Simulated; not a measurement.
The gradient vanishes at this geometry of AlHCl.

```xyz
3

Al     0.0000     0.0000     0.1513
H      0.0000     0.0000     1.8932
Cl     0.0000     0.0000    -2.0446
```
Charge 0, spin multiplicity 2.

Question: Is this stationary point a minimum or a saddle point for PBE-D3(BJ)/def2-TZVP, unrestricted? Give the evidence from the Hessian.

Answer: Saddle of order 2, 991i, 991i cm⁻¹. Harmonic wavenumbers (cm⁻¹): 991i, 991i, 408, 1256. The lowest imaginary mode moves mainly the H atom. Stepping along it and relaxing lowers the energy by 97.6 kJ/mol: the bonds are kept, in a shape that is bent, 115° (that point against this one: Al–H 1.62 against 1.74 Å; Al–Cl 2.13 against 2.20 Å; sorted bond angles differing by up to 65°), and the point group is then Cs (minimum). The finite-difference Hessian keeps the D3 coordination weights fixed. At the final point <S²> = 0.75.
